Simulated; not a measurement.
Results of a calculation; reference values are marked as such.
Ac, configuration [Rn] 6d1 7s2. Level of theory: scalar-relativistic Kohn-Sham, LDA (Slater exchange, VWN5 correlation), spin-unpolarised, spherical densities, finite nucleus; Fermi nuclear charge, rms radius 5.6697 fm; hard spherical wall at 1.5 bohr (a radial shooting solver on a logarithmic mesh with Libxc functionals).

Radial electron density D(r) = 4 pi r^2 rho(r):

r (bohr)   D(r) (e/bohr)
0.0007212          11.85
0.0009317          16.88
0.001194           23.51
0.00153            32.29
0.001976           43.99
0.002533           58.02
0.003245           74.37
0.004159           91.95
0.005372           109.2
0.006884           121.8
0.008822           127.4
0.0114             124.4
0.0146             116.5
0.01871            112.7
0.02417            123.4
0.03098            148.5
0.03969            171.1
0.05087            169.0
0.06571            145.3
0.0842             139.0
0.1079             160.9
0.1394             159.6
0.1786             116.6
0.2289             100.9
0.2957             118.6
0.3789             98.52
0.4855             63.01
0.6222             48.01
0.8037             38.51
1.03               33.78
1.32               17.04

D(r) has 4 maxima, at r = 0.00918, 0.0440, 0.123, 0.303 bohr, and minima at 0.0181, 0.0777, 0.216 bohr, inside which lie 1.84, 10.82, 29.84 electrons.

Cost: the calculation behind this took 0.16 s (wall time) on one thread (processor not recorded).
